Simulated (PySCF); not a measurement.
**Computed structure and properties of [La(MeCOO)]2+**

System: [La(MeCOO)]2+ (singlet); start: template (Cs). Method: PySCF 2.14.0, RKS TPSS, La lcecp-1-SVP with ECP46, O def2-SVP, C def2-SVP, H def2-SVP; non-relativistic Hamiltonian with scalar-relativistic core potentials where named; density fitting; no spin-orbit coupling.

Input of the relaxation:

```python
mol = gto.M(atom='''
La     0.00000     0.00000    -0.89543
O      1.10000     0.00000     1.41617
O     -1.10000     0.00000     1.41617
C      0.00000     0.00000     2.04617
C      0.00000     0.00000     3.55617
H     -1.02770     0.00000     3.91947
H      0.51380    -0.89000     3.91947
H      0.51380     0.89000     3.91947''',
    basis={'La': 'lcecp-1-SVP', 'O': 'def2-SVP', 'C': 'def2-SVP', 'H': 'def2-SVP'},
    ecp={'La': 'lcecp-1-SVP'},
    charge=2, spin=0)
mf = dft.RKS(mol, xc='TPSS')
mf.grids.atom_grid = (50, 194)  # f atoms: unpruned, at least (60, 302)
mf = mf.density_fit()  # fitting sets: La AutoAux, O def2-universal-JKFIT, C def2-universal-JKFIT, H def2-universal-JKFIT
mf.conv_tol = 1e-08; mf.max_cycle = 55
mf.kernel(dm0)  # dm0: converged density of the start geometry
# quasi-Newton relaxation in Cartesian coordinates to a largest gradient under 0.00045 Eh/bohr, steps kept in the point group
```

Run from Python with OMP_NUM_THREADS=2; the lines above give its settings. Where DIIS fails, smearing, a level shift and second-order steps follow.
It took 64 s on 2 threads of Arm Neoverse N1, on a shared host, from the converged density of the start.

Course of the relaxation:

```
step  energy above end (eV)  largest force component within the symmetry (eV/Å)
   0                 0.9478                                               3.671
   1                 0.4505                                               3.273
   2                 0.0630                                               2.172
   3                 0.0138                                               0.911
   4                 0.0004                                               0.119
   5                 0.0000                                               0.022
   6                 0.0000                                               0.021
```

Relaxed geometry (Cs):

```xyz
8

La    0.0170    0.0000   -0.6331
O     1.0911    0.0000    1.3418
O    -1.1038    0.0000    1.3226
C    -0.0151    0.0000    2.0570
C    -0.0251    0.0000    3.5240
H    -1.0521    0.0000    3.9151
H     0.5440   -0.8815    3.8852
H     0.5440    0.8815    3.8852
```

```json
{"contact": "La1–O2 (MeCOO)", "Å": "2.248"}
```

On the finer grid (75, 302):

The HOMO is -17.27 eV and the LUMO is -13.18 eV. The dipole about the centre of mass is 3.14 D, the set of Mulliken populations of La1 outside the core potential is s 2.10, p 6.07, d 0.86, f 0.06 and the D3(BJ) dispersion energy (not in the energies) is -0.197 eV.

| atom | Mulliken (e) | Löwdin (e) | spin (e) |
| --- | --- | --- | --- |
| La1 | 1.92 | 1.80 | 0.00 |
| O2 | -0.36 | -0.17 | 0.00 |
| O3 | -0.35 | -0.16 | 0.00 |
| C4 | 0.30 | 0.22 | 0.00 |
| C5 | 0.05 | -0.01 | 0.00 |
| H6 | 0.14 | 0.09 | 0.00 |
| H7 | 0.15 | 0.11 | 0.00 |
| H8 | 0.15 | 0.11 | 0.00 |

The large-core potential holds the 4f shell empty.

No frequency check is given for this geometry.

Taking off one MeCOO (charge -1, singlet; the rest: singlet) in vacuum, both parts rigid, costs 23.75 eV; the small basis without counterpoise inflates it. Most of it is the attraction of opposite charges; other ways to part are cheaper, and one spin state was tried for the rest.

Rigid scan of MeCOO along the line from its metal:

```
distance to the donors' midpoint (Å)  energy (eV)
                                1.67        1.366
                                1.77        0.542
                                1.87        0.121
                                1.97        0.000
                                2.07        0.097
                                2.17        0.347
                                2.37        1.115
```

One start shape was tried, so this needn't be the lowest isomer.
